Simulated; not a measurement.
Cost and result for the atomization energy of C4H7BS (13 atoms, 14 bonds).

Z-matrix (Å, degrees):
```
B
C 1 1.736
C 1 1.758 2 41.9
C 1 1.736 2 47.5 3 -179.6
H 1 1.197 2 117.9 3 -88.2
H 1 1.197 2 117.9 3 88.7
H 3 1.069 1 139.0 2 178.9
S 4 1.770 1 114.1 2 114.6
H 4 1.087 1 113.5 2 -110.0
C 8 1.800 4 100.0 1 -168.7
H 10 1.091 8 111.2 4 64.3
H 10 1.091 8 106.6 4 -177.1
H 10 1.091 8 111.2 4 -58.8
```

Total charge 0; spin multiplicity 1. The bonds changed during the relaxation, so this is another structure than the one it started from. All single points use the PBE0-D4/def2-TZVP geometry. It is one conformer, not always the lowest. Program: an electronic-structure code. All runs use 4 threads of a server CPU on a shared host. Times are those of one run each, without the atoms' runs, and a repeat can differ threefold. Electronic energies, without spin–orbit coupling; frozen cores. CCSD(T)/CBS adds CCSD(T) − MP2 in def2-TZVPP to the MP2 limit, and its time is that of the two runs behind it. T1 = 0.012.

CCSD(T)/CBS is a level of theory with its own doubt, some kJ/mol a heavy atom from the limit and from the frozen cores, so smaller differences don't rank the functionals.

```
                             level  functions  wall time
                BLYP-D4/def2-TZVPP        295      1.6 s
   PBE-D4/def2-TZVPP (with forces)        295      1.9 s
                PBE0-D4/def2-TZVPP        295      2.2 s
               BHLYP-D4/def2-TZVPP        295      2.4 s
r2SCAN-D4/def2-TZVPP (with forces)        295        3 s
                  CCSD(T)/def2-SVP        123      3.4 s
                 B2PLYP/def2-TZVPP        295      4.3 s
               PBE-QIDH/def2-TZVPP        295      4.5 s
                 B97M-V/def2-TZVPP        295      4.8 s
  ωB97M-V/def2-TZVPP (with forces)        295        7 s
                    MP2/def2-QZVPP        565       20 s
                CCSD(T)/def2-TZVPP        295    2.7 min
                 CCSD(T)/CBS(def2)          –    3.1 min
```

**Question.** What atomization energy does each give, and how far from CCSD(T)/CBS? (Estimate.)

**Answer.** Computed: 
```tsv
level	atomization (kcal/mol)	difference from CCSD(T)/CBS	per bond
BLYP-D4/def2-TZVPP	1222.9	3.1	0.2
PBE-D4/def2-TZVPP (with forces)	1264.0	44.2	3.2
PBE0-D4/def2-TZVPP	1240.8	21.0	1.5
BHLYP-D4/def2-TZVPP	1186.4	-33.4	-2.4
r2SCAN-D4/def2-TZVPP (with forces)	1234.9	15.1	1.1
CCSD(T)/def2-SVP	1166.2	-53.6	-3.8
B2PLYP/def2-TZVPP	1212.2	-7.6	-0.5
PBE-QIDH/def2-TZVPP	1227.5	7.7	0.5
B97M-V/def2-TZVPP	1232.6	12.8	0.9
ωB97M-V/def2-TZVPP (with forces)	1230.3	10.5	0.7
MP2/def2-QZVPP	1236.5	16.7	1.2
CCSD(T)/def2-TZVPP	1190.1	-29.7	-2.1
CCSD(T)/CBS(def2)	1219.8	0.0	0.0
```

In def2-TZVPP, CCSD(T) changes the Hartree–Fock value by +299.6 kcal/mol (the triples alone add +22.9 kcal/mol) and MP2 changes it by +328.5 kcal/mol; breaking electron pairs costs correlation energy, which Hartree–Fock lacks. From BLYP to BHLYP (50 % exact exchange), in def2-TZVPP and without D4, the atomization energy moves by −29.2 kcal/mol: exact exchange takes away binding that semilocal exchange gives to molecules. The D4 term adds +11.5 kcal/mol with B3LYP and +6.0 kcal/mol with PBE0; it sums over pairs of atoms, weighted by their polarisabilities, and B3LYP, whose exchange is more repulsive, gets the larger term.

B3LYP here is the variant with VWN-RPA as its local correlation; programs differ in this.

Wall times of runs on species here (13 atoms): PBE0-D4/def2-SVP single point, 0.7 s; wB97M-V/def2-SVP single point, 2.1 s; r2SCAN-D4/def2-TZVPP single point, 3 s; PBE0-D4/def2-QZVPP single point, 6 s; MP2/def2-QZVPP single point, 20 s; CCSD(T)/def2-TZVPP single point, 2.7 min. They ran on 4 threads (processor not recorded). The program was a development build.
